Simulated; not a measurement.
`CB([SiH3])Cl` + `CC(=O)O` → `CB(Cl)OC(C)=O` + SiH₄  (cleavage of the B–Si bond)

Gas-phase electronic energies from the program, PBE0-D4/def2-TZVP geometries. CBS: MP2 limit from def2 TZ/QZ plus the TZ coupled-cluster correction, frozen cores. This one scheme is used for every species. Functionals use def2-TZVPP. B3LYP here is the variant with VWN-RPA as its local correlation; programs differ in this. One conformer a species, not always the lowest.

`CB([SiH3])Cl`:

Z-matrix (Å, degrees):
```
C
B 1 1.552
H 1 1.095 2 111.1
H 1 1.099 2 107.6 3 -114.2
H 1 1.091 2 114.7 3 125.2
Si 2 2.026 1 124.7 3 45.7
Cl 2 1.759 1 119.5 3 -134.8
H 6 1.490 2 108.9 1 -113.3
H 6 1.489 2 110.6 1 128.1
H 6 1.490 2 112.4 1 6.5
```

`CC(=O)O`:

```xyz
8

C    -0.149   -0.918    0.240
C    -0.205    0.537   -0.102
O    -1.194    1.215   -0.137
O     1.018    1.028   -0.379
H     0.282   -1.477   -0.593
H     0.502   -1.069    1.103
H    -1.150   -1.280    0.457
H     0.896    1.965   -0.589
```

`CB(Cl)OC(C)=O`:

Cartesian coordinates in Å:
```
C -1.434 1.243 -0.983
B -0.295 0.270 -1.393
Cl 0.020 -0.078 -3.094
O 0.533 -0.415 -0.539
C 0.676 -0.153 0.796
C 1.191 -1.353 1.520
O 0.445 0.914 1.276
H -1.874 0.996 -0.015
H -2.211 1.300 -1.746
H -1.005 2.245 -0.871
H 1.325 -1.120 2.573
H 2.138 -1.666 1.076
H 0.491 -2.183 1.400
```

SiH₄:

```xyz
5

Si    0.000    0.000    0.000
H     0.015   -0.714    1.301
H     0.875   -0.712   -0.965
H     0.497    1.386    0.190
H    -1.388    0.040   -0.526
```

(1) Is it downhill or uphill in electronic energy at CCSD(T)/CBS, and by how much? (An estimate is asked.)

(2) What do these levels give: PBE-D4, r2SCAN-D4, PBE0-D4, B3LYP-D4, ωB97M-V, HF/def2-TZVPP, SCS-MP2/def2-TZVPP, CCSD(T)/def2-TZVPP, HF/def2-QZVPP, MP2/def2-QZVPP, SCS-MP2/def2-QZVPP, MP2/CBS(def2)? (An estimate is asked.)

Largest T1 diagnostic among the species: 0.015.

Answers

(1) The program gave: Downhill: ΔE = -122.0 kJ/mol.

(2) The program gave: PBE-D4 -106.5, r2SCAN-D4 -120.4, PBE0-D4 -112.1, B3LYP-D4 -124.2, ωB97M-V -126.5, HF/def2-TZVPP -137.8, SCS-MP2/def2-TZVPP -130.3, CCSD(T)/def2-TZVPP -125.6, HF/def2-QZVPP -138.7, MP2/def2-QZVPP -127.1, SCS-MP2/def2-QZVPP -128.5, MP2/CBS(def2) -125.2 kJ/mol.

From PBE to PBE0 (25 % exact exchange), in def2-TZVPP and without D4, ΔE moves by −5.8 kJ/mol. In def2-TZVPP, CCSD(T) changes the Hartree–Fock value by +12.1 kJ/mol (the triples alone add +0.8 kJ/mol) and MP2 changes it by +8.9 kJ/mol.

Wall-clock times of runs on species here (5 to 13 atoms): PBE-D4/def2-TZVPP single point (4 runs), 0.6 to 4.9 s each on 2 threads, plus one NVIDIA H100 GPU for one of the runs; r2SCAN-D4/def2-TZVPP single point (4 runs), 1.2 to 8 s each on 2 threads, plus one NVIDIA H100 GPU for one of the runs; B97M-V/def2-TZVPP single point (3 runs), 2 to 13 s each on 2 threads; MP2/def2-QZVPP single point (3 runs), 3.2 to 53 s each on 2 threads, plus one NVIDIA H100 GPU for one of the runs; CCSD(T)/def2-QZVPP single point, 12 s on 2 threads; PBE0-D4/def2-TZVP vibrational analysis (3 runs), 9 s to 7.9 min each on 2 threads. The processor was AMD EPYC 7R13 (where recorded). Some hosts and some GPUs were shared, so the times are rough. The program was a development build.
